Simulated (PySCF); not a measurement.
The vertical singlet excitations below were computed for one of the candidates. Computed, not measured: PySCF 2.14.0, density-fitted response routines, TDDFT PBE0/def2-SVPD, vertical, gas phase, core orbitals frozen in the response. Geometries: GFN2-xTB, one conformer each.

| state | E (eV) | λ (nm) | f |
| --- | --- | --- | --- |
| S1 | 4.57 | 271.2 | 0.0005 |
| S2 | 4.58 | 270.5 | 0.015 |
| S3 | 5.32 | 233.2 | 0.0083 |
| S4 | 5.45 | 227.4 | 0.0003 |
| S5 | 5.89 | 210.5 | 0.0080 |
| S6 | 5.91 | 209.9 | 0.019 |
| S7 | 6.02 | 206.0 | 0.037 |
| S8 | 6.10 | 203.2 | 0.0075 |

Triplets computed (Tamm–Dancoff): 4.30, 4.30, 4.46 eV.

Problem. Which structure fits?
A. `c1scc(c1)PCC`
B. `CCc1ccpcp1`
C. `C#CC/P=P/C(=C)C`
D. `C=CP1(=S)CC=CC1`

Solution. D. Its S1 lies at 4.57 eV; the nearest of the others has S1 at 5.04 eV. S1 is HOMO-1→LUMO (96%). Löwdin shares by element: HOMO sulfur 73%, phosphorus 14%, carbon 8% or more; LUMO carbon 60% or more, phosphorus 9%, hydrogen 5% or more (atoms not listed hold the other 27%). At the same level the other candidates give, for their lowest levels:
- `CCc1ccpcp1`: 4.10 eV (f 0.013); 4.19 eV (f 0.014); 4.26 eV (f 0.002); 4.60 eV (f 0.106); 4.93 eV (f 0.001); T1 2.83 eV; HOMO -7.03, LUMO -1.95 eV
- `C#CC/P=P/C(=C)C`: 3.07 eV (f 0.000); 3.86 eV (f 0.208); 3.99 eV (f 0.000); 4.43 eV (f 0.043); 5.01 eV (f 0.004); T1 1.89 eV; HOMO -6.89, LUMO -2.67 eV
- `CCPc1ccsc1`: 5.04 eV (f 0.081); 5.78 eV (f 0.009); 5.82 eV (f 0.014); 5.93 eV (f 0.061); 6.11 eV (f 0.179); T1 3.72 eV; HOMO -6.46, LUMO -0.59 eV

Cost: 4 timed runs behind this (TDDFT PBE0/def2-SVPD; inputs of 16 to 17 atoms) took 50 s to 2.2 min of wall time each, on one thread of Intel Xeon Platinum 8375C or Intel Xeon Platinum 8488C (where recorded). Some hosts were shared with other jobs, which can slow a run.
